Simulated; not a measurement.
Gas-phase electronic energies from the program, PBE0-D4/def2-TZVP geometries. CBS: MP2 limit from def2 TZ/QZ plus the TZ coupled-cluster correction, frozen cores. DFT in def2-TZVPP. For Ga outer-core shells are correlated without core-valence functions, which leaves a few kJ/mol of doubt a bond. Scalar relativity is left out up to krypton. One conformer a species, not always the lowest.

`[SiH3][SiH]1[SiH2]S1` + `[CH3][Ga]([CH3])[OH]` → `[CH3][Ga]([CH3])[O][SiH3]` + `[SiH2]1[SiH2]S1`  (cleavage of the Si–Si bond)

```tsv
level	ΔE (kJ/mol)
B97M-V	-89.9
PBE0-D4	-75.7
ωB97M-V	-95.6
CAM-B3LYP	-101.2
CCSD/def2-SVP	-92.6
CCSD/def2-TZVPP	-98.1
SCS-MP2/def2-QZVPP	-103.5
HF/CBS(def2)	-125.9
```

(1) What does CCSD(T)/CBS give? (Best estimate.)

Largest T1 diagnostic among the species: 0.014.

Results:

(1) Computed: -91.5 kJ/mol. The listed levels differ from it by 1.6, 15.8, -4.1, -9.7, -1.1, -6.6, -12.0, -34.4 kJ/mol.

From PBE to PBE0 (25 % exact exchange), in def2-TZVPP and without D4, ΔE moves by −9.9 kJ/mol. Leaving LDA and LC-ωPBE aside and taking each functional with its dispersion term where it has one, the values, not all of them listed here, spread over 39.1 kJ/mol, from BHLYP-D4 to PBE-D4.

CCSD(T)/CBS has its own doubt, a few kJ/mol and more with outer-core shells, so smaller differences from it don't rank the levels.

Wall-clock times of runs on species here: PBE0-D4/def2-TZVP vibrational analysis (4 runs), 36 s to 4 min each. They ran on 2 to 4 threads of various AMD EPYC, Arm Neoverse and Intel Xeon processors (where recorded), plus one NVIDIA H100 GPU for one of the runs. Some shared hosts and GPUs; development build.
